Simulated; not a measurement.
The gradient vanishes at this geometry of [PH3]+ (point group D3h).

```xyz
4

P      0.0000     0.0000     0.0000
H     -0.6917     0.0000     1.1980
H     -0.6917     0.0000    -1.1980
H      1.3833     0.0000     0.0000
```
Charge +1, spin multiplicity 2.

### Question
Is this stationary point a minimum or a saddle point for Hartree-Fock/def2-TZVP, unrestricted? Give the evidence from the Hessian.

### Answer
First-order saddle, 848i cm⁻¹. Harmonic wavenumbers (cm⁻¹): 848i, 1114, 1114, 2620, 2702, 2702. The lowest imaginary mode moves mainly H2, H3, H4. Stepping along it and relaxing lowers the energy by 0.220 eV: the bonds are kept, in a shape that is pyramidal, angles summing to 338° (that point against this one: another conformation or arrangement), and the point group is then C3v (minimum). At the final point <S²> = 0.76.
